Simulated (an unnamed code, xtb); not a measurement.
One start, two levels: C4H11Ge (intended: SMILES C[C](C)[CH2][GeH3]), reference geometry (rough xTB geometry).

```xyz
16

C     -1.3134    -0.5261     1.1320
C     -0.0064    -0.5987     0.4295
C      1.2535    -0.5937     1.2179
C      0.0600    -0.4906    -1.0270
Ge     0.0146     1.4369    -1.6519
H     -1.4049    -1.3195     1.8780
H     -2.1386    -0.6156     0.4276
H     -1.4264     0.4255     1.6678
H      1.9809     0.0951     0.7784
H      1.7213    -1.5852     1.2316
H      1.0705    -0.2998     2.2500
H      0.9838    -0.9216    -1.4161
H     -0.7851    -0.9841    -1.5091
H      1.1919     2.2135    -1.1423
H     -0.0034     1.6209    -3.1467
H     -1.1987     2.1430    -1.1196
```
Charge 0, spin multiplicity 2.

With GFN2-xTB in xtb 6.7.1 the first stationary point (minimum) lies 0.27 kcal/mol below the start; the intended bonds are there; point group Cs.

Question: What does B3LYP (VWN5)/def2-TZVP, unrestricted in the unnamed code give from the same start?

Answer: The same connectivity: the first stationary point (minimum) lies 2.17 kcal/mol below the start; the intended bonds are there; point group Cs.
Distances (Å): C1–C2 1.492, C1–H6 1.103, C1–H7 1.093, C1–H8 1.094, C2–C3 1.492, C2–C4 1.481, C3–H9 1.093, C3–H10 1.103, C3–H11 1.094, C4–Ge5 2.006, C4–H12 1.094, C4–H13 1.094, Ge5–H14 1.542, Ge5–H15 1.546 (the first ones only); angles (°): C2–C1–H6 111.9, C2–C1–H7 112.0, C2–C1–H8 111.9, H6–C1–H7 106.5, H6–C1–H8 106.4, H7–C1–H8 108.0, C1–C2–C3 119.5, C1–C2–C4 119.8, C3–C2–C4 119.8, C2–C3–H9 112.0, C2–C3–H10 111.9, C2–C3–H11 111.9, H9–C3–H10 106.5, H9–C3–H11 108.0 (the first ones only). GFN2-xTB: This xTB method has no spin polarisation; the multiplicity only sets the occupations.
B3LYP (VWN5): Another start of this set ends 0.39 kcal/mol lower at this level (same bonds; that end against this one: another conformation or arrangement; Cs).
B3LYP (VWN5): <S²> = 0.75. Bonds are judged by distance (1.2 times the sum of covalent radii, 1.32 for bridging hydrogen, 1.5 where pieces are held stiffly; atoms across a flat four-ring of two O, N, S or halogen bridges, and doubly bridged s-block atoms, are not joined).
